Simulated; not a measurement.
Born–Oppenheimer molecular dynamics of H5O2PZn (9 atoms, charge 0, multiplicity 1). It starts at the highest image of a converged band. Of that band: Beside the main top the profile has a ripple of under 15 meV (maxima at images 2, 7), which may be a very shallow well or noise. A vibrational analysis at the climbing image gives one clearly imaginary mode, 898i cm⁻¹: a first-order saddle point.

Theory: RKS PBE-D4/def2-SVP.

| Property | Result |
| --- | --- |
| ensemble | NVE (velocity Verlet) |
| time step | 0.5 fs |
| steps asked | 200 |
| starting velocities drawn for | 100 K |
| seed | 11010 |

First frame:

```xyz
9
Properties=species:S:1:pos:R:3
Zn 0.314 -0.261 0.075
O 0.022 0.323 1.885
H -0.667 -0.160 2.387
O -0.262 -0.431 -1.620
H 0.435 -0.832 -2.172
P 2.645 -0.953 1.311
H 2.086 -2.019 0.507
H 2.815 -0.082 0.167
H 1.212 -0.277 1.930
```

(1) How far do the bonds stretch over the last three quarters of this one trajectory? (Pairs bonded in most of those frames.)

## Answers

(1) 
| bond | mean (Å) | spread (Å) | shortest | longest |
| --- | --- | --- | --- | --- |
| Zn1–O2 | 1.805 | 0.027 | 1.77 | 1.88 |
| Zn1–O4 | 1.800 | 0.014 | 1.78 | 1.82 |
| O2–H3 | 0.977 | 0.006 | 0.97 | 0.99 |
| O4–H5 | 0.975 | 0.008 | 0.96 | 0.99 |
| P6–H7 | 1.453 | 0.013 | 1.43 | 1.47 |
| P6–H8 | 1.444 | 0.013 | 1.42 | 1.46 |
| P6–H9 | 1.453 | 0.044 | 1.38 | 1.56 |

Mean temperature of the second half: 397 K. The conserved energy stayed within 0.038 meV per atom of its start (net change 0.014 meV per atom), so the integration is sound. The kinetic energy rose, since the run started high on the potential surface and went downhill. It ends in pieces (H2O2Zn + H3P), so much of that is their flight and rotation, not heat. A run of 0.1 ps of so small a system gives no equilibrium averages. The orbitals stay closed-shell, which can raise the energy where a bond breaks towards radicals; this wasn't checked here.

The run took 6.5 min on 2 threads of Arm Neoverse V1, on a shared host, peak memory 0.15 GiB.
